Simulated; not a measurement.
Start from `CS[SiH2][SiH2]N` and change one atom or group to get `CO[SiH2]SC`.

PBE0-D4/def2-TZVP geometries, multiplicity 1. Each molecule was computed in one conformer, which needn't be the lowest.

| property | `CS[SiH2][SiH2]N` |
| --- | --- |
| HOMO energy (ωB97M-V/def2-TZVPP) / eV | -8.90 |
| HOMO–LUMO gap (ωB97M-V/def2-TZVPP) / eV | 10.16 |
| size of the dipole moment (ωB97M-V/def2-TZVPP) / D | 1.76 |
| LUMO energy (B3LYP/def2-TZVPP) / eV | -0.60 |
| HOMO energy (PBE0/def2-TZVPP) / eV | -6.79 |
| HOMO–LUMO gap (PBE/def2-TZVPP) / eV | 4.38 |

Question: Give the same properties after the change, and the shifts. (Best estimate.)

Answer: the program gave:
| property | `CO[SiH2]SC` | shift |
| --- | --- | --- |
| HOMO energy (ωB97M-V/def2-TZVPP) / eV | -9.26 | -0.36 |
| HOMO–LUMO gap (ωB97M-V/def2-TZVPP) / eV | 11.42 | 1.26 |
| size of the dipole moment (ωB97M-V/def2-TZVPP) / D | 1.17 | -0.59 |
| LUMO energy (B3LYP/def2-TZVPP) / eV | 0.17 | 0.77 |
| HOMO energy (PBE0/def2-TZVPP) / eV | -7.06 | -0.27 |
| HOMO–LUMO gap (PBE/def2-TZVPP) / eV | 5.33 | 0.95 |

With PBE0 the HOMO falls by 0.27 eV and the LUMO rises by 0.84 eV, so the gap widens by about 1.11 eV. PBE moves the HOMO by -0.21 eV and ωB97M-V by -0.36 eV. Dipoles are sizes alone; their direction can turn.

B3LYP here is the variant with VWN-RPA as its local correlation; programs differ in this.

Positive LUMOs are unbound, so they and the gaps depend on the basis.

Wall-clock times of runs on species here (13 to 14 atoms): PBE0-D4/def2-TZVPP single point (2 runs), 2 to 12 s each; wB97M-V/def2-TZVPP single point (2 runs), 7.5 to 17 s each; B97M-V/def2-TZVPP single point, 14 s; PBE0-D4/def2-TZVP relaxation (2 runs), 40 to 92 s each; PBE0-D4/def2-TZVP vibrational analysis, 2.5 min. They ran on one NVIDIA H100 GPU, with 2 threads of AMD EPYC 7R13. The hosts and some GPUs were shared, and the program was a development build.
